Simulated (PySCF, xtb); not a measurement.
B(Cl)2(Et) (C2H5BCl2), SMILES CCB(Cl)Cl.

GFN2-xTB run with xtb at its own geometry gives an orbital gap of 4.37 eV and a dipole moment of 1.85 D.

The structure is a stationary point at PBE0-D3(BJ)/def2-SVP. Other conformers were not sampled.

Question: What does HF/def2-TZVP run with PySCF give? (The exact figures need the calculation; the answer reports its results.)

Answer: gap 14.85 eV (levels -12.20 and 2.65 eV), dipole 1.64 D.
